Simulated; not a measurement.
Reactions of C$_{2}$H$_{4}$ClFSi (`C=C(F)[SiH2]Cl`).

Calculated with an electronic-structure code (gas phase, PBE0-D4/def2-TZVP geometries, no zero-point term in ΔE). CBS: MP2 limit from def2 TZ/QZ plus the TZ coupled-cluster correction, frozen cores. This one scheme is used for every species. Functionals use def2-TZVPP. For Ge outer-core shells are correlated without core-valence functions, which leaves a few kJ/mol of doubt a bond. Scalar relativity is left out up to krypton. One conformer a species, not always the lowest.

| reaction | r2SCAN-D4 (kJ/mol) | ωB97M-V (kJ/mol) | CCSD(T)/CBS(def2) (kJ/mol) |
| --- | --- | --- | --- |
| `C=C(F)[SiH2]Cl` → `F[C@H]1C[Si@@H]1Cl` | 54 | 58 | 65 |
| `C=C(F)[SiH2]Cl` + `F[SiH2]SS` → `F[SiH2]S[SiH2]Cl` + `C=C(F)S` | -74 | -67 | -67 |
| `C=C(F)[SiH2]Cl` + `NB(F)Cl` → `NB(F)[SiH2]Cl` + `C=C(F)Cl` | 149 | 155 | 155 |
| `C=C(F)[SiH2]Cl` + `CN[SiH3]` → `CN([SiH3])[SiH2]Cl` + `C=CF` | -76 | -78 | -80 |
| `C=C(F)[SiH2]Cl` + `C[B]([AlH2])[GeH3]` → `C=C(F)[SiH2][AlH2]` + `C[B](Cl)[GeH3]` | -38 | -34 | -35 |
| `C=C(F)[SiH2]Cl` + H₂S → `C=C(S)[SiH2]Cl` + H–F | -34 | -32 | -48 |

Largest T1 diagnostic: 0.013, for `C=C(F)[SiH2][AlH2]`.

Wall times of runs on species here (2 to 13 atoms): PBE0-D4/def2-TZVPP single point (17 runs), 0.15 to 7 s each; PBE0-D4/def2-TZVP vibrational analysis (10 runs), 1.2 s to 2.8 min each. They ran on 2 to 4 threads of various AMD EPYC, Arm Neoverse and Intel Xeon processors (where recorded). Some hosts were shared, so the times are rough. The program was a development build.
